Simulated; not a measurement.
Final energies of RhH3 in kcal/mol relative to the state "singlet", each level at its own relaxed geometry (unnamed code in def2-TZVP with def2 ECPs; no orbitals frozen; open shells unrestricted; singlets unrestricted at r2SCANh, unrestricted at CAM-B3LYP, restricted at MP2, restricted at CCSD(T)). A star marks a level that ends at another structure (bonds, symmetry or shape) than CCSD(T). Multiplicity 5 is not shown (unconverged, doubtful, dissociated or too high). An optimiser finds the nearest stationary point, so a lower structure may exist.

The multiplicity alone is fixed; the levels may sit in different spatial states of the open shells.

CCSD(T) started from a stationary point reached with r2SCANh/def2-TZVP with def2 ECPs; MP2 started from a stationary point reached with r2SCANh/def2-TZVP with def2 ECPs, and so inherits that basin.

The structure taken as zero, at CCSD(T)/def2-TZVP with def2 ECPs:

```xyz
4

Rh    -0.0747     0.0043     0.7179
H      1.1792     0.0000    -0.1192
H     -0.5529     1.0029    -0.3054
H     -0.5516    -1.0072    -0.2932
```
Charge 0, spin multiplicity 1.

```csv
state,ends at CCSD(T) as,r2SCANh,CAM-B3LYP,MP2,CCSD(T)
triplet,"bonds of the start, planar with all three H on one side of Rh, angles summing to 263° (C2v)",30.3,37.0*,41.6,33.5
singlet,"bonds of the start, pyramidal, angles summing to 251° (C3v)",0.0,0.0,0.0,0.0
```

* triplet, CAM-B3LYP: same bonds, pyramidal, angles summing to 341° (Cs); against CCSD(T): H–Rh 1.55/1.67 against 1.51/1.60 Å; sorted bond angles differing by up to 66°, perhaps another electronic state.

Frozen orbitals beyond the core potentials: 0. Spin–orbit coupling is left out, which matters for heavy atoms.
